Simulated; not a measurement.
# Nudged elastic band run: C2H5AlN2O

The input (input.yaml):

```yaml
crystal:
  periodic: [false, false, false]
  atoms:
    - { symbol: C, position_ang: [0.850355, -1.457894, -1.100105] }
    - { symbol: "N", position_ang: [0.900688, -0.360525, -0.434976] }
    - { symbol: C, position_ang: [-0.252517, 0.236313, 0.129058] }
    - { symbol: O, position_ang: [-1.505867, -0.220395, -0.308244] }
    - { symbol: "N", position_ang: [-0.220797, 1.688244, 0.231036] }
    - { symbol: Al, position_ang: [0.10224, 1.166909, 1.878851] }
    - { symbol: H, position_ang: [-0.087801, -2.022212, -1.325029] }
    - { symbol: H, position_ang: [1.788005, -1.900422, -1.486091] }
    - { symbol: H, position_ang: [-1.493542, -1.197402, -0.277953] }
    - { symbol: H, position_ang: [-0.289411, 2.243569, -0.627404] }
    - { symbol: H, position_ang: [0.273948, 1.766916, 3.341458] }
basis:
  gaussian: { orbitals: def2-SVP }
hamiltonian:
  xc: pbe
neb:
  order_check: false
  images: 5
  f_tol: 0.03
  max_iterations: 60
  final_atoms:
    - { symbol: C, position_ang: [1.01781509, -1.34210979, -0.90927109] }
    - { symbol: "N", position_ang: [-0.07957278, -0.7125071, -1.03367352] }
    - { symbol: C, position_ang: [-0.59133038, 0.10635945, 0.03231009] }
    - { symbol: O, position_ang: [-1.98237869, 0.0118127, 0.05499782] }
    - { symbol: "N", position_ang: [-0.11681643, 1.46288199, 0.09988606] }
    - { symbol: Al, position_ang: [0.50183517, 0.76665593, 1.6282472] }
    - { symbol: H, position_ang: [1.43226221, -1.91188093, -1.76287673] }
    - { symbol: H, position_ang: [1.59706261, -1.32540781, 0.05495145] }
    - { symbol: H, position_ang: [-2.21397618, -0.72428984, -0.54830982] }
    - { symbol: H, position_ang: [-0.50863904, 2.13933588, -0.56924386] }
    - { symbol: H, position_ang: [1.00903942, 1.47225052, 2.9735834] }
  initial_path:
    images:
      - { positions_ang: [[0.850355, -1.457894, -1.100105], [0.900688, -0.360525, -0.434976], [-0.252517, 0.236313, 0.129058], [-1.505867, -0.220395, -0.308244], [-0.220797, 1.688244, 0.231036], [0.10224, 1.166909, 1.878851], [-0.087801, -2.022212, -1.325029], [1.788005, -1.900422, -1.486091], [-1.493542, -1.197402, -0.277953], [-0.289411, 2.243569, -0.627404], [0.273948, 1.766916, 3.341458]] }
      - { positions_ang: [[0.86925746, -1.44126052, -1.09234565], [0.72950607, -0.29714999, -0.6612071], [-0.33545092, 0.27298942, 0.06032366], [-1.56487819, -0.20821771, -0.22962834], [-0.31757139, 1.72868518, 0.12713314], [0.16270986, 1.1349601, 1.765676], [0.06395224, -2.07876736, -1.39775053], [1.81180942, -1.77313632, -1.19022467], [-1.55171656, -1.14655402, -0.03254932], [-0.09183241, 2.23296665, -0.60943279], [0.28951542, 1.51858555, 3.28060661]] }
      - { positions_ang: [[0.88815993, -1.42462703, -1.0845863], [0.55832415, -0.23377498, -0.88743821], [-0.41838483, 0.30966583, -0.00841069], [-1.62388939, -0.19604041, -0.15101268], [-0.41434578, 1.76912637, 0.02323027], [0.22317971, 1.1030112, 1.652501], [0.21570549, -2.13532271, -1.47047207], [1.83561384, -1.64585063, -0.89435834], [-1.60989112, -1.09570604, 0.21285437], [0.10574617, 2.2223643, -0.59146158], [0.30508284, 1.2702551, 3.21975521]] }
      - { positions_ang: [[0.90706239, -1.40799355, -1.07682695], [0.38714222, -0.17039997, -1.11366931], [-0.50131875, 0.34634225, -0.07714503], [-1.68290058, -0.18386312, -0.07239702], [-0.51112017, 1.80956755, -0.08067259], [0.28364957, 1.0710623, 1.539326], [0.36745873, -2.19187807, -1.5431936], [1.85941826, -1.51856495, -0.598492], [-1.66806568, -1.04485806, 0.45825805], [0.30332476, 2.21176195, -0.57349037], [0.32065025, 1.02192466, 3.15890382]] }
      - { positions_ang: [[0.94397996, -1.3860323, -1.02097499], [0.23157055, -0.35110235, -1.08700405], [-0.53132263, 0.26634798, -0.04065999], [-1.78272662, -0.11863784, -0.02993208], [-0.37968559, 1.6940057, -0.02048637], [0.3563781, 0.96959351, 1.5689664], [0.72239323, -2.09854569, -1.61642131], [1.77196638, -1.45417924, -0.38067752], [-1.85003585, -0.93800198, 0.12273543], [0.03267016, 2.18761993, -0.57207487], [0.55011331, 1.17203328, 3.09713035]] }
      - { positions_ang: [[0.98089753, -1.36407104, -0.96512304], [0.07599889, -0.53180473, -1.06033878], [-0.5613265, 0.18635372, -0.00417495], [-1.88255266, -0.05341257, 0.01253287], [-0.24825101, 1.57844384, 0.03969984], [0.42910663, 0.86812472, 1.5986068], [1.07732772, -2.00521331, -1.68964902], [1.6845145, -1.38979352, -0.16286303], [-2.03200601, -0.83114591, -0.2127872], [-0.23798444, 2.16347791, -0.57065937], [0.77957636, 1.3221419, 3.03535687]] }
      - { positions_ang: [[1.01781509, -1.34210979, -0.90927109], [-0.07957278, -0.7125071, -1.03367352], [-0.59133038, 0.10635945, 0.03231009], [-1.98237869, 0.0118127, 0.05499782], [-0.11681643, 1.46288199, 0.09988606], [0.50183517, 0.76665593, 1.6282472], [1.43226221, -1.91188093, -1.76287673], [1.59706261, -1.32540781, 0.05495145], [-2.21397618, -0.72428984, -0.54830982], [-0.50863904, 2.13933588, -0.56924386], [1.00903942, 1.47225052, 2.9735834]] }
```

Run as:

```bash
$ dft run input.yaml --threads 2 --pin off --max-ram 3072MiB --backend cpu --events-out ev --progress --plain --runs-dir out
```

Output, in part (warnings, iteration lines, the closing report on the highest movable image, with atoms numbered from 0):

```
NEB end point (image 0): max|allowed force component| = 1.246e-2 eV/Å (the criterion of neb.relax_end_points is 1.000e-2)
NEB end point (image 6): max|allowed force component| = 1.205e-2 eV/Å (the criterion of neb.relax_end_points is 1.000e-2)
NEB iter   1: max|band force component| = 1.306e1 eV/Å  barrier→ = 4.4925 eV  barrier← = 4.5281 eV  Δτ_max = 0.1986 Å  (327 SCF iters)
NEB iter   2: max|band force component| = 2.876e0 eV/Å  barrier→ = 2.3509 eV  barrier← = 2.3865 eV  Δτ_max = 0.2000 Å  (194 SCF iters)
NEB iter   3: max|band force component| = 1.857e0 eV/Å  barrier→ = 1.6559 eV  barrier← = 1.6915 eV  Δτ_max = 0.2000 Å  (178 SCF iters)
NEB iter   4: max|band force component| = 2.796e0 eV/Å  barrier→ = 1.3344 eV  barrier← = 1.3700 eV  Δτ_max = 0.1018 Å  (173 SCF iters)
NEB iter   5: max|band force component| = 9.533e-1 eV/Å  barrier→ = 1.0928 eV  barrier← = 1.1283 eV  Δτ_max = 0.1784 Å  (157 SCF iters)
NEB iter   6: max|band force component| = 7.043e-1 eV/Å  barrier→ = 0.9855 eV  barrier← = 1.0210 eV  Δτ_max = 0.1989 Å  (172 SCF iters)
NEB iter   7: max|band force component| = 9.966e-1 eV/Å  barrier→ = 1.0401 eV  barrier← = 1.0756 eV  Δτ_max = 0.1008 Å  (171 SCF iters)
NEB iter   8: max|band force component| = 1.161e0 eV/Å  barrier→ = 0.9899 eV  barrier← = 1.0255 eV  Δτ_max = 0.0504 Å  (169 SCF iters)
NEB iter   9: max|band force component| = 7.778e-1 eV/Å  barrier→ = 0.8953 eV  barrier← = 0.9308 eV  Δτ_max = 0.0505 Å  (159 SCF iters)
NEB iter  10: max|band force component| = 5.687e-1 eV/Å  barrier→ = 0.8105 eV  barrier← = 0.8461 eV  Δτ_max = 0.0500 Å  (163 SCF iters)
NEB iter  11: max|band force component| = 5.865e-1 eV/Å  barrier→ = 0.7464 eV  barrier← = 0.7819 eV  CI = image 3  Δτ_max = 0.0505 Å  (159 SCF iters)
NEB iter  12: max|band force component| = 4.204e-1 eV/Å  barrier→ = 0.8085 eV  barrier← = 0.8440 eV  CI = image 3  Δτ_max = 0.0500 Å  (160 SCF iters)
NEB iter  13: max|band force component| = 3.262e-1 eV/Å  barrier→ = 0.8232 eV  barrier← = 0.8587 eV  CI = image 3  Δτ_max = 0.0500 Å  (158 SCF iters)
NEB iter  14: max|band force component| = 3.229e-1 eV/Å  barrier→ = 0.8306 eV  barrier← = 0.8661 eV  CI = image 3  Δτ_max = 0.0500 Å  (160 SCF iters)
NEB iter  15: max|band force component| = 2.737e-1 eV/Å  barrier→ = 0.8181 eV  barrier← = 0.8536 eV  CI = image 3  Δτ_max = 0.0997 Å  (161 SCF iters)
NEB iter  16: max|band force component| = 2.751e-1 eV/Å  barrier→ = 0.8098 eV  barrier← = 0.8454 eV  CI = image 3  Δτ_max = 0.1000 Å  (158 SCF iters)
NEB iter  17: max|band force component| = 1.939e-1 eV/Å  barrier→ = 0.8103 eV  barrier← = 0.8458 eV  CI = image 3  Δτ_max = 0.0996 Å  (160 SCF iters)
NEB iter  18: max|band force component| = 4.331e-1 eV/Å  barrier→ = 0.8038 eV  barrier← = 0.8393 eV  CI = image 3  Δτ_max = 0.0409 Å  (159 SCF iters)
NEB iter  19: max|band force component| = 1.443e-1 eV/Å  barrier→ = 0.7979 eV  barrier← = 0.8334 eV  CI = image 3  Δτ_max = 0.0501 Å  (160 SCF iters)
NEB iter  20: max|band force component| = 1.842e-1 eV/Å  barrier→ = 0.7949 eV  barrier← = 0.8305 eV  CI = image 3  Δτ_max = 0.0251 Å  (162 SCF iters)
NEB iter  21: max|band force component| = 8.162e-2 eV/Å  barrier→ = 0.7928 eV  barrier← = 0.8284 eV  CI = image 3  Δτ_max = 0.0402 Å  (163 SCF iters)
NEB iter  22: max|band force component| = 8.665e-2 eV/Å  barrier→ = 0.7916 eV  barrier← = 0.8271 eV  CI = image 3  Δτ_max = 0.0114 Å  (164 SCF iters)
NEB iter  23: max|band force component| = 7.331e-2 eV/Å  barrier→ = 0.7910 eV  barrier← = 0.8265 eV  CI = image 3  Δτ_max = 0.0201 Å  (167 SCF iters)
NEB iter  24: max|band force component| = 5.429e-2 eV/Å  barrier→ = 0.7909 eV  barrier← = 0.8264 eV  CI = image 3  Δτ_max = 0.0089 Å  (169 SCF iters)
NEB iter  25: max|band force component| = 3.224e-2 eV/Å  barrier→ = 0.7908 eV  barrier← = 0.8263 eV  CI = image 3  Δτ_max = 0.0053 Å  (172 SCF iters)
NEB iter  26: max|band force component| = 3.208e-2 eV/Å  barrier→ = 0.7908 eV  barrier← = 0.8263 eV  CI = image 3  Δτ_max = 0.0186 Å  (164 SCF iters)
NEB iter  27: max|band force component| = 8.636e-2 eV/Å  barrier→ = 0.7908 eV  barrier← = 0.8263 eV  CI = image 3  Δτ_max = 0.0093 Å  (156 SCF iters)
NEB iter  28: max|band force component| = 3.777e-2 eV/Å  barrier→ = 0.7908 eV  barrier← = 0.8263 eV  CI = image 3  Δτ_max = 0.0186 Å  (155 SCF iters)
NEB iter  29: max|band force component| = 1.016e-2 eV/Å  barrier→ = 0.7908 eV  barrier← = 0.8263 eV  CI = image 3  Δτ_max = 0.0000 Å  (313 SCF iters)
Total energy: -13757.22498828 eV, -505.5686933373 hartree
Atom 0 at     1.002556    -1.546219    -1.109713 Å, force    -0.000234     0.000642    -0.001142 eV/Å
Atom 1 at     0.293397    -0.678955    -0.524809 Å, force     0.000609    -0.000419     0.000300 eV/Å
Atom 2 at    -0.461994     0.217931     0.123434 Å, force    -0.000571     0.000533     0.000524 eV/Å
Atom 3 at    -1.862013     0.147630    -0.120060 Å, force     0.000352     0.000505     0.000076 eV/Å
Atom 4 at    -0.079702     1.648944     0.232178 Å, force     0.000191    -0.000174     0.001024 eV/Å
Atom 5 at     0.229782     1.040933     1.847813 Å, force    -0.000338     0.000082    -0.001301 eV/Å
Atom 6 at     0.626817    -2.572741    -1.359313 Å, force     0.000107    -0.000279     0.000228 eV/Å
Atom 7 at     2.066045    -1.355651    -1.407411 Å, force    -0.000284    -0.000213     0.000428 eV/Å
Atom 8 at    -2.025837    -0.761330    -0.436707 Å, force     0.000164    -0.000475    -0.000098 eV/Å
Atom 9 at    -0.311146     2.272828    -0.548078 Å, force    -0.000009    -0.000247    -0.000103 eV/Å
Atom 10 at     0.587394     1.529732     3.323267 Å, force     0.000012     0.000045     0.000065 eV/Å
Dipole moment:     0.088739    -0.105512     0.109528 e Å
```

The run converged. A vibrational analysis at the climbing image gives one clearly imaginary mode, 357i cm⁻¹: a first-order saddle point.

Final band (atoms are numbered from 1 in the order of the input):

| image | path coordinate (Å) | energy (eV) | angle C1–N2–C3 (°) |
| --- | --- | --- | --- |
| 0 | 0.00 | 0.00 | 122 |
| 1 | 0.62 | 0.08 | 129 |
| 2 | 1.24 | 0.41 | 145 |
| 3 | 1.86 | 0.79 | 178 |
| 4 | 2.97 | 0.10 | 132 |
| 5 | 4.09 | 0.01 | 122 |
| 6 | 5.21 | -0.04 | 121 |

Time of the run: 120 s on 2 threads of AMD EPYC 9R45 96-Core Processor (Zen 5) (shared host), peak memory 0.18 GiB.
